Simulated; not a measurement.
The same ligand exchange along the group Mg, Zn, Cd.

Program: an electronic-structure code. Geometries: PBE0-D4/def2-TZVP. ΔE: electronic, gas phase. CCSD(T)/CBS adds triple-zeta CCSD(T) − MP2 to the extrapolated MP2 energy (def2 sets, frozen cores). This one scheme is used for every species. Elements past krypton have def2 core potentials. For Cd, Mg outer-core shells are correlated without core-valence functions, which leaves a few kJ/mol of doubt a bond. Scalar relativity is left out up to krypton. Each species was taken in one conformer, which may not be the lowest.

Q: Order these by ΔE at CCSD(T)/CBS, lowest first. (Best estimate.)
A. `C[S][Cd][NH2]` + silanol → `[NH2][Cd][O][SiH3]` + CH₃SH
B. `C[S][Zn][NH2]` + silanol → `[NH2][Zn][O][SiH3]` + CH₃SH
C. `C[S][Mg][NH2]` + silanol → `[NH2][Mg][O][SiH3]` + CH₃SH

A: C (-45.1 kJ/mol), B (+20.0 kJ/mol), A (+48.0 kJ/mol).

Largest T1 diagnostic: 0.015, for `[NH2][Zn][O][SiH3]`.

Wall-clock times of runs on species here: PBE0-D4/def2-TZVP vibrational analysis (8 runs), 7.5 s to 2.3 min each. They ran on 2 to 4 threads of various Arm Neoverse and Intel Xeon processors (where recorded). Some shared hosts; development build.
